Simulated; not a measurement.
Born–Oppenheimer molecular dynamics of C$_{2}$H$_{7}$NOSi (12 atoms, charge 0, multiplicity 1). It starts from a relaxed structure.

Method: RKS B3LYP-D4/STO-3G.

```yaml
ensemble: NVE (velocity Verlet)
time_step: 0.25 fs
steps_asked: 400
starting_velocities_drawn_for: 500 K
seed: 988298
```

Frames 1.25 fs apart, positions in Å.

Velocities at 55.0 fs (Å/ps):

```
N -1.99 1.97 -0.45
C -2.04 1.58 -1.79
Si 0.67 0.46 1.66
C -0.22 -2.49 -2.64
O -1.95 1.70 0.67
H 16.87 -25.73 -10.57
H -8.40 -17.17 5.56
H 1.23 -3.31 -10.90
H 8.28 10.14 -1.00
H 13.47 -7.79 1.70
H 6.86 -12.58 -1.01
H 28.54 0.11 18.38
```

```xyz
12
Properties=species:S:1:pos:R:3 time_fs=55.0 energy_less_start_eV=0.440 T=160
N -0.779 1.288 -0.019
C -0.084 -0.039 0.006
Si 1.517 -0.524 0.771
C -0.908 -0.868 -0.800
O -1.937 -0.309 -1.496
H -0.122 2.068 -0.319
H -1.117 1.595 0.948
H 1.433 -1.957 0.611
H 1.514 -0.315 2.213
H 2.534 0.236 0.070
H -0.701 -1.992 -0.922
H -1.741 0.688 -0.969
12
Properties=species:S:1:pos:R:3 time_fs=56.2 energy_less_start_eV=0.440 T=160
N -0.781 1.291 -0.020
C -0.088 -0.038 0.003
Si 1.518 -0.524 0.773
C -0.907 -0.872 -0.802
O -1.940 -0.307 -1.495
H -0.103 2.035 -0.333
H -1.125 1.572 0.952
H 1.440 -1.961 0.595
H 1.527 -0.300 2.210
H 2.554 0.223 0.074
H -0.694 -1.996 -0.924
H -1.710 0.683 -0.954
12
Properties=species:S:1:pos:R:3 time_fs=57.5 energy_less_start_eV=0.385 T=203
N -0.783 1.294 -0.020
C -0.093 -0.039 -0.001
Si 1.518 -0.523 0.775
C -0.903 -0.877 -0.804
O -1.942 -0.303 -1.492
H -0.087 2.007 -0.345
H -1.130 1.549 0.948
H 1.459 -1.963 0.578
H 1.544 -0.282 2.204
H 2.577 0.204 0.084
H -0.693 -1.976 -0.927
H -1.691 0.672 -0.956
12
Properties=species:S:1:pos:R:3 time_fs=58.8 energy_less_start_eV=0.325 T=249
N -0.785 1.296 -0.020
C -0.101 -0.042 -0.006
Si 1.517 -0.523 0.777
C -0.897 -0.882 -0.805
O -1.943 -0.298 -1.488
H -0.074 1.989 -0.354
H -1.131 1.530 0.942
H 1.488 -1.962 0.560
H 1.563 -0.260 2.196
H 2.602 0.179 0.099
H -0.694 -1.946 -0.932
H -1.687 0.659 -0.974
12
Properties=species:S:1:pos:R:3 time_fs=60.0 energy_less_start_eV=0.288 T=278
N -0.786 1.298 -0.021
C -0.109 -0.047 -0.011
Si 1.515 -0.522 0.779
C -0.890 -0.886 -0.805
O -1.944 -0.293 -1.483
H -0.065 1.983 -0.358
H -1.129 1.520 0.938
H 1.526 -1.956 0.543
H 1.585 -0.237 2.190
H 2.626 0.149 0.117
H -0.695 -1.923 -0.941
H -1.699 0.647 -1.005
12
Properties=species:S:1:pos:R:3 time_fs=61.2 energy_less_start_eV=0.233 T=320
N -0.787 1.299 -0.023
C -0.118 -0.054 -0.017
Si 1.514 -0.522 0.780
C -0.882 -0.888 -0.804
O -1.945 -0.288 -1.477
H -0.060 1.987 -0.354
H -1.125 1.520 0.940
H 1.570 -1.948 0.529
H 1.606 -0.213 2.185
H 2.648 0.117 0.138
H -0.692 -1.924 -0.957
H -1.725 0.646 -1.044
12
Properties=species:S:1:pos:R:3 time_fs=62.5 energy_less_start_eV=0.186 T=356
N -0.786 1.299 -0.026
C -0.126 -0.061 -0.021
Si 1.511 -0.522 0.781
C -0.874 -0.886 -0.804
O -1.945 -0.285 -1.471
H -0.061 2.000 -0.342
H -1.119 1.529 0.947
H 1.618 -1.938 0.519
H 1.625 -0.190 2.183
H 2.668 0.085 0.159
H -0.685 -1.947 -0.978
H -1.758 0.659 -1.081
12
Properties=species:S:1:pos:R:3 time_fs=63.8 energy_less_start_eV=0.227 T=325
N -0.785 1.299 -0.029
C -0.134 -0.068 -0.025
Si 1.509 -0.522 0.782
C -0.867 -0.884 -0.804
O -1.945 -0.283 -1.465
H -0.066 2.018 -0.323
H -1.107 1.544 0.955
H 1.667 -1.929 0.514
H 1.642 -0.169 2.182
H 2.686 0.056 0.177
H -0.678 -1.976 -1.002
H -1.791 0.689 -1.112
12
Properties=species:S:1:pos:R:3 time_fs=65.0 energy_less_start_eV=0.340 T=238
N -0.784 1.298 -0.033
C -0.139 -0.075 -0.027
Si 1.506 -0.522 0.782
C -0.862 -0.882 -0.805
O -1.946 -0.283 -1.460
H -0.073 2.037 -0.297
H -1.091 1.562 0.958
H 1.716 -1.923 0.514
H 1.653 -0.150 2.180
H 2.701 0.032 0.192
H -0.674 -1.992 -1.024
H -1.821 0.723 -1.134
12
Properties=species:S:1:pos:R:3 time_fs=66.2 energy_less_start_eV=0.435 T=164
N -0.782 1.298 -0.036
C -0.141 -0.080 -0.027
Si 1.504 -0.522 0.783
C -0.859 -0.881 -0.809
O -1.946 -0.284 -1.455
H -0.080 2.055 -0.270
H -1.072 1.577 0.953
H 1.760 -1.920 0.522
H 1.658 -0.136 2.178
H 2.713 0.017 0.202
H -0.674 -1.985 -1.042
H -1.843 0.749 -1.147
12
Properties=species:S:1:pos:R:3 time_fs=67.5 energy_less_start_eV=0.458 T=146
N -0.781 1.299 -0.038
C -0.141 -0.082 -0.024
Si 1.502 -0.522 0.783
C -0.858 -0.881 -0.816
O -1.948 -0.286 -1.452
H -0.083 2.070 -0.245
H -1.052 1.586 0.945
H 1.797 -1.920 0.537
H 1.656 -0.126 2.174
H 2.720 0.011 0.206
H -0.678 -1.956 -1.055
H -1.854 0.754 -1.151
12
Properties=species:S:1:pos:R:3 time_fs=68.8 energy_less_start_eV=0.435 T=164
N -0.779 1.300 -0.040
C -0.137 -0.083 -0.019
Si 1.500 -0.522 0.783
C -0.859 -0.882 -0.824
O -1.950 -0.289 -1.448
H -0.081 2.079 -0.227
H -1.038 1.589 0.938
H 1.826 -1.922 0.559
H 1.647 -0.120 2.169
H 2.720 0.014 0.204
H -0.684 -1.921 -1.065
H -1.852 0.737 -1.146
```

Of the whole run (100 fs, mean temperature of the second half 245 K): The conserved energy stayed within 0.07 meV per atom of its start (net change 0.06 meV per atom), so the integration is sound. The temperature averaged 0.49 of the 500 K drawn at the start: a run that starts near a minimum puts about half its kinetic energy into the potential. A run of 0.1 ps of so small a system gives no equilibrium averages. Limits of this set-up: minimal basis.

Time of the run: 11 min on 1 thread of Arm Neoverse V1, with other jobs on the host, peak memory 0.2 GiB.
